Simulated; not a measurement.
Results at the PBE0-D4/def2-TZVP geometry: zero-point energy (PBE0-D4/def2-TZVP) 110.8 kJ/mol; size of the dipole moment (PBE/def2-TZVPP) 4.84 D; HOMO–LUMO gap (ωB97M-V/def2-TZVPP) 10.90 eV.

Each molecule was computed in one conformer, which needn't be the lowest.

(1) Which molecule gave them?
A. `N#COBO`
B. `OB1N=CO1`
C. `BCOC(F)F`
D. `O=C1NB1O`

Results:

(1) D. The others give `OB1N=CO1`: 113.4, 0.64, 11.68; `BCOC(F)F`: 198.2, 2.50, 10.97; `N#COBO`: 108.8, 5.05, 12.69.

Wall-clock times of runs on species here: PBE0-D4/def2-TZVP vibrational analysis (4 runs), 58 s to 2.1 min each. They ran on 2 to 4 threads of various Arm Neoverse and Intel Xeon processors. Shared hosts; development build.
